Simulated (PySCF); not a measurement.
C5H7F, SMILES F/C=C\C1CC1.

Coordinates come from a B3LYP-D3(BJ)/def2-SVP optimisation. The structure was generated by enumeration; whether it is a known compound was not checked. The values are those of a single conformer.

Vertical ionisation energy (IE) and electron affinity (EA) in eV. Rows of orbital energies are one-electron estimates. Where ΔSCF, EOM or ADC give a negative EA the extra electron is unbound and the value depends on the basis.

```
level                                              IE    EA
-----------------------------------------------  ----  ----
−ε(HOMO), −ε(LUMO), CAM-B3LYP/def2-TZVP (PySCF)   ___   ___
−ε(HOMO), −ε(LUMO), PBE/def2-TZVP (PySCF)        5.61  0.51
```

Problem. Fill in the missing entries. (An estimate is asked for; the answer gives what the named calculation found.)

Solution. 
- −ε(HOMO), −ε(LUMO), CAM-B3LYP/def2-TZVP (PySCF), IE: 8.10
- −ε(HOMO), −ε(LUMO), CAM-B3LYP/def2-TZVP (PySCF), EA: -1.60
